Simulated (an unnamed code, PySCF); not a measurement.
CBCl2NO, SMILES ClB(N=C=O)Cl.

Geometry optimised at PBE-D3(BJ)/def2-SVP. This is a generated structure with no PubChem entry under its InChIKey; it may be hypothetical. The values are those of a single conformer.

Vertical ionisation energy (IE) and electron affinity (EA) in eV. Rows of orbital energies are one-electron estimates. Where ΔSCF, EOM or ADC give a negative EA the extra electron is unbound and the value depends on the basis.

```
level                                                                   IE    EA
-------------------------------------------------------------------  -----  ----
−ε(HOMO), −ε(LUMO), CAM-B3LYP/def2-TZVP (PySCF)                      10.37  0.93
−ε(HOMO), −ε(LUMO), PBE/def2-TZVP (PySCF)                             7.58  2.93
ΔSCF, PBE0/def2-SVPD (unnamed code), final states of multiplicity 2 and 2  11.14  0.38
ΔSCF, PBE/def2-SVPD (unnamed code), final states of multiplicity 2 and 2   10.58  0.35
```

What vertical singlet–triplet gap does ΔSCF give with PBE0/def2-SVPD (unnamed code) and with PBE/def2-SVPD (unnamed code)? (Estimate from the structure and the level; the computed values follow.)

5.08 and 4.61 eV (triplet above singlet where positive).
